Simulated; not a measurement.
Sg XV, 92 electrons, occupied as [Rn] 5f3 6d1 7s2 (not the ground configuration).

Calculated with a radial shooting solver on a logarithmic mesh with Libxc functionals: scalar-relativistic Kohn-Sham, r2SCAN, spin-polarised, spherical densities, finite nucleus; open shells are filled with parallel spins first (spin-orbit coupling, left out, can overturn this in heavy ions); meta-GGA in the generalised Kohn-Sham scheme; Fermi nuclear charge, rms radius 5.97 fm (estimated from 0.836 A^(1/3) + 0.57 fm).

Energy parts (eV):
| part | energy |
|---|---|
| total | -1098849.74 |
| kinetic | 1393081.85 |
| electron-nucleus | -2843321.16 |
| Hartree | 367671.48 |
| exchange-correlation | -16281.91 |

Orbitals (lengths in bohr, moments of r in powers of bohr; <r^-3> diverges for s and p1/2):
orbital,occ.,eigenvalue (eV),<r^-3>,<r^2>
1s up,1,-166205.4,-,0.0001702
1s down,1,-166205.4,-,0.0001702
2s up,1,-33262.16,-,0.002492
2s down,1,-33262.00,-,0.002492
2p up,3,-25997.60,89250,0.002456
2p down,3,-25997.45,89250,0.002456
3s up,1,-9044.862,-,0.01607
3s down,1,-9043.581,-,0.01607
3p up,3,-7083.898,22980,0.01852
3p down,3,-7082.480,22990,0.01852
3d up,5,-5746.165,2177,0.01570
3d down,5,-5744.997,2177,0.01570
4s up,1,-2750.571,-,0.07203
4s down,1,-2749.945,-,0.07206
4p up,3,-2111.553,6534,0.08824
4p down,3,-2111.200,6529,0.08824
4d up,5,-1598.955,580.4,0.09511
4d down,5,-1598.433,580.1,0.09507
4f up,7,-1103.881,135.7,0.08731
4f down,7,-1102.751,135.6,0.08727
5s up,1,-914.5581,-,0.2803
5s down,1,-910.8983,-,0.2795
5p up,3,-701.1634,1851,0.3587
5p down,3,-696.6025,1861,0.3582
5d up,5,-511.8941,150.7,0.4461
5d down,5,-507.0905,151.0,0.4464
5f up,3,-330.4414,28.40,0.5870
5f down,0,-325.7894,28.36,0.5898
6s up,1,-362.8151,-,1.000
6s down,1,-359.6825,-,1.004
6p up,3,-290.0808,544.2,1.320
6p down,3,-287.2703,541.9,1.326
6d up,1,-221.8757,42.07,1.773
6d down,0,-219.3100,41.82,1.791
6f up,0,-157.5101,7.719,2.607
6f down,0,-155.3874,7.650,2.637
7s up,1,-185.9738,-,3.016
7s down,1,-184.5788,-,3.064
7p up,0,-155.8913,217.5,3.834
7p down,0,-154.9558,215.2,3.837

The highest occupied level is 7s down at -184.58 eV. The configuration is held as typed, so some empty levels lie below it. Summed over all electrons, <r^2> = 29.89 bohr^2, which gives a Langevin (diamagnetic) susceptibility term of -23.7 x 10^-6 cm^3/mol.

Timing: the calculation behind this took 0.18 s on one thread (processor not recorded).
